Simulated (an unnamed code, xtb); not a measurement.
# Two structures of CBFO2

We compare I, a singlet given by its coordinates, with II, `O=BC(=O)F`, a singlet. Both are isolated molecules in the gas phase, relaxed with B3LYP-D3(BJ)/def2-SVP; the shapes shown needn't be the lowest conformers.

I (Å):

```xyz
5

C    -0.4966    1.6847   -0.5354
B    -0.9884    0.1102   -1.0226
F    -1.5516   -0.5981   -0.0582
O    -0.0480    2.7153   -0.6551
O    -0.6409    0.1148   -2.2191
```

Close contacts (Å): C1–B2 1.72, C1–O4 1.13, B2–F3 1.32, B2–O5 1.25.

II (Å):

```xyz
5

C    -0.1826    0.5104    1.2515
B    -0.4872    0.2652   -0.2724
F     0.4326    1.6856    1.4598
O    -0.7397    0.0353   -1.4226
O    -0.4498   -0.2311    2.1351
```

**Question.** Which of the two would you expect CCSD(T)/def2-TZVPP electronic energies to favour?

**Answer.** Structure I; the calculation gives E(II) − E(I) = +20.2 kcal/mol.

The same difference at several levels:

```json
{"level": "GFN2-xTB", "geometry": "GFN2-xTB", "E(II) − E(I) (kcal/mol)": "−9.4", "departure from the last row (kcal/mol)": "−29.6", "job, with rough time for the two": "optimisation"}
{"level": "HF/STO-3G", "geometry": "GFN2-xTB", "E(II) − E(I) (kcal/mol)": "−3.6", "departure from the last row (kcal/mol)": "−23.8", "job, with rough time for the two": "single point, 0.8 s"}
{"level": "r2SCAN-D4/def2-SVP", "geometry": "GFN2-xTB", "E(II) − E(I) (kcal/mol)": "+16.1", "departure from the last row (kcal/mol)": "−4.2", "job, with rough time for the two": "single point, 4.8 s"}
{"level": "B3LYP-D3(BJ)/def2-SVP", "geometry": "B3LYP-D3(BJ)/def2-SVP", "E(II) − E(I) (kcal/mol)": "+16.3", "departure from the last row (kcal/mol)": "−3.9", "job, with rough time for the two": "optimisation, 55 s"}
{"level": "HF/def2-TZVPP", "geometry": "B3LYP-D3(BJ)/def2-SVP", "E(II) − E(I) (kcal/mol)": "+22.3", "departure from the last row (kcal/mol)": "+2.1", "job, with rough time for the two": "part of the CCSD(T) run"}
{"level": "MP2/def2-TZVPP", "geometry": "B3LYP-D3(BJ)/def2-SVP", "E(II) − E(I) (kcal/mol)": "+20.6", "departure from the last row (kcal/mol)": "+0.4", "job, with rough time for the two": "part of the CCSD(T) run"}
{"level": "CCSD(T)/def2-TZVPP", "geometry": "B3LYP-D3(BJ)/def2-SVP", "E(II) − E(I) (kcal/mol)": "+20.2", "departure from the last row (kcal/mol)": "", "job, with rough time for the two": "single point, 3 min"}
```

GFN2-xTB, HF/STO-3G put the two in the other order. The largest departure from CCSD(T)/def2-TZVPP is that of GFN2-xTB, 29.6 kcal/mol.

With harmonic frequencies from B3LYP-D3(BJ)/def2-SVP (ideal gas, rigid rotor, one conformer each, 298.15 K, 1 atm): the zero-point term adds +1.0 kcal/mol; ΔH is +20.9 and ΔG +21.5 kcal/mol.

The correlated steps freeze 5 core orbitals. Codes used: unnamed code, xtb 6.7.1; the last row on 1 thread of Intel(R) Xeon(R) Processor @ 2.50GHz (Skylake/Cascade Lake) on a shared host.

Wall-clock times with 5 atoms in the input: unnamed code (10 runs), 0.39 to 90 s each. They ran on one thread of Intel Xeon at 2.5 GHz (Skylake/Cascade Lake). The machines were shared, so the times are rough. The unnamed code was a development build.
